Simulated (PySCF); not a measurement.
## C2H8GeO2

C2H8GeO2 is a small molecule, neutral, singlet. The structure, one conformer, was relaxed in the gas phase by PBE0-D3(BJ)/def2-SVP. No frequency run checks that it is a minimum.

SMILES: CC(O)[O][GeH3]

```xyz
13

C     0.640   -0.659   -0.535
C    -0.295   -1.738   -0.040
O    -0.050    0.441   -1.052
Ge   -0.605    1.737    0.060
O     1.463   -0.286    0.537
H     1.254   -1.048   -1.372
H    -0.885   -1.365    0.811
H    -0.981   -2.034   -0.844
H     0.274   -2.617    0.295
H     0.582    2.625    0.478
H    -1.312    1.153    1.296
H    -1.583    2.532   -0.817
H     2.178    0.259    0.188
```
(Å; atoms numbered from 1)

Shieldings: GIAO PBE0/pcSseg-1. Shifts are against computed references at the same level: C TMS (σ 184.4 ppm), H TMS (σ 31.27 ppm). Core levels by delta-SCF with SCAN, pcX-2 on the ionised atom and pcseg-1 elsewhere, spin-free X2C; from the vacuum level, for chosen atoms.

(1) Give the shieldings and core levels atom by atom.

(2) Which of O3, O5 holds its core electrons tightest, and by how much against the loosest?

(3) By CAM-B3LYP/def2-SVPD (TDDFT singlets, Tamm-Dancoff triplets, ionisation by delta-SCF), where does absorption start, and what does vertical ionisation take?

Answers

(1) 
| atoms | bonded to | σ (ppm) | δ (ppm) | core level (eV) |
| --- | --- | --- | --- | --- |
| C1 | 1 C + 2 O + 1 H | 89.5 | 94.9 | 1s 293.59 |
| C2 | 1 C + 3 H | 161.1 | 23.3 | 1s 290.63 |
| O3 | 1 C + 1 Ge | 248.0 | - | 1s 537.48 |
| Ge4 | 1 O + 3 H | 1450.9 | - | - |
| O5 | 1 C + 1 H | 224.0 | - | 1s 538.96 |
| H6 | 1 C | 25.96 | 5.31 | - |
| H7 H8 H9 | 1 C | 30.00 | 1.27 | - |
| H10 H11 H12 | 1 Ge | 26.37 | 4.90 | - |
| H13 | 1 O | 29.34 | 1.92 | - |

Values are those of this one static structure, with the three H of a rotating XH3 group averaged; atoms that internal rotation interchanges would show their mean in an NMR spectrum.

(2) O5 (bonded to 1 C + 1 H), by 1.49 eV over O3 (bonded to 1 C + 1 Ge).

(3) The lowest singlet lies at 6.96 eV (f 0.006), the strongest of the first 6 at 8.10 eV (f 0.047), the lowest triplet at 6.62 eV; vertical ionisation takes 10.06 eV.

Shieldings and excitations lack spin-orbit coupling, which matters at and next to atoms heavier than Zn.

Run times: 3 timed runs behind this (inputs of 13 atoms) needed 14 to 91 s of wall time each, on one thread of Arm Neoverse V1. Among them: PBE0/pcSseg-1 NMR shielding, 14 s; TDDFT CAM-B3LYP/def2-SVPD, 91 s. This isn't a like-for-like benchmark. The hosts were shared with other jobs.
